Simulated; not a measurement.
**Relative stability**

The two ends of one reaction step of CH$_{9}$NOSi, singlet (PBE0-D4/def2-TZVP).

A:

| atom | x (Å) | y (Å) | z (Å) |
| --- | --- | --- | --- |
| Si1 | 0.1651 | 0.4097 | 1.3289 |
| N2 | 0.2612 | -0.3417 | -0.7944 |
| C3 | -1.0008 | -0.2458 | -1.5115 |
| H4 | -0.2857 | 1.6495 | 0.6285 |
| H5 | 0.2046 | 0.8898 | 2.7678 |
| H6 | -0.9049 | -0.6295 | 1.4064 |
| H7 | 0.9944 | 0.1925 | -1.2459 |
| O8 | 1.7653 | -0.0731 | 1.1873 |
| H9 | 0.5913 | -1.2980 | -0.7353 |
| H10 | -1.3180 | 0.7982 | -1.5332 |
| H11 | -1.7605 | -0.8111 | -0.9688 |
| H12 | -0.9495 | -0.6199 | -2.5382 |
| H13 | 2.2375 | 0.0791 | 2.0082 |

B:

```xyz
13
angstrom
Si -0.8669 -0.0505 1.4438
N -0.1349 -0.5787 -0.0346
C -0.6388 -0.1041 -1.3162
H -0.7242 1.4275 1.5120
H -0.1408 -0.7078 2.5580
H -2.3212 -0.3679 1.5561
H 1.7081 0.1144 -0.1529
O 2.6146 0.3848 -0.3810
H 0.1253 -1.5550 -0.0652
H -0.8160 0.9728 -1.2580
H -1.5789 -0.5806 -1.6190
H 0.1038 -0.2669 -2.1004
H 2.6699 1.3120 -0.1427
```

Program: an electronic-structure code. Basis: def2-TZVPP. Cores are frozen in the correlated methods. B3LYP uses VWN-RPA correlation.

Problem. Which structure is lower at CCSD(T), and by how much? (An estimate is asked for; the value comes from the calculation.)

Solution. By the calculation: A, by 9.29 kcal/mol (electronic energy, against the other). By their contacts, A is a complex of SiH₄O ([OH][SiH3]) + CH₅N ([CH3][NH2]) and B is a complex of CH₇NSi ([CH3][NH][SiH3]) + H₂O.

All methods give the same order:

| method | E(B) − E(A) (kcal/mol) |
| --- | --- |
| SPW92 | 12.40 |
| PBE-D4 | 8.93 |
| BLYP-D4 | 7.53 |
| r2SCAN-D4 | 10.54 |
| B97M-V | 11.58 |
| PBE0-D4 | 9.35 |
| B3LYP-D4 | 8.09 |
| r2SCAN0-D4 | 10.54 |
| BHLYP-D4 | 8.90 |
| CAM-B3LYP-D4 | 8.87 |
| wB97X-V | 9.63 |
| wB97M-V | 10.16 |
| B2PLYP | 8.40 |
| PBE-QIDH | 9.91 |
| RPA on PBE | 8.93 |
| HF | 6.65 |
| MP2 | 9.39 |
| CCSD | 9.01 |
| CCSD(T) | 9.29 |

No T1 diagnostic of these runs exceeds 0.010.

Labels in which every atom is bracketed show which atoms are joined, not bond orders.

For scale, one of the runs: CCSD(T)/def2-TZVPP, 261 basis functions, launched by `dft run in.yaml --threads 4 --pin off --events-out ev --progress --plain --max-ram 9574MiB`. Time: 3.1 min of wall clock on 4 CPU threads of an Intel Xeon; the host was shared. Peak host memory: 6.3 GiB.
